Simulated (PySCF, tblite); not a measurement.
Compound: C7H11O (doublet state).
Geometry (GFN2-xTB, Å), atoms numbered from 1 in this order:
```xyz
19
C7H11O angstrom
C      2.736    0.538   -0.037
C      1.294    0.224    0.039
C      0.449   -0.164    1.006
C     -0.749   -0.109    0.121
C     -1.875    0.836    0.471
C     -1.352   -1.583   -0.161
O     -2.126   -1.541   -1.203
C      0.221    0.315   -1.017
H      2.880    1.571   -0.351
H      3.213   -0.098   -0.783
H      3.217    0.386    0.926
H      0.559   -0.427    2.042
H     -1.496    1.855    0.539
H     -2.641    0.791   -0.299
H     -2.319    0.567    1.427
H     -0.476   -2.258   -0.257
H     -1.887   -1.797    0.788
H      0.048    1.308   -1.427
H      0.295   -0.403   -1.831
```

Jobs on this species (19 atoms, 61 electrons) with PySCF (density fitting) and tblite. Hardware of each: one thread of an AMD EPYC 7B13, shared host. The host was shared with other jobs, so the times are rough.

```tsv
level and settings	work	basis functions	SCF cycles	wall time
GFN2-xTB	Hessian by finite differences	–	–	–
UKS B3LYP, pcH-1 on C H O, non-relativistic, mean-field spin-orbit, GIAO	unrestricted SCF, g, hyperfine, density and orbital grids written	310	?	?
GFN2-xTB	L-BFGS relaxation	–	–	–
```

Question: Fill in the missing figures.

Answer: 
- UKS B3LYP, pcH-1 on C H O, non-relativistic, mean-field spin-orbit, GIAO; unrestricted SCF, g, hyperfine, density and orbital grids written: 86 s, 22 SCF cycles
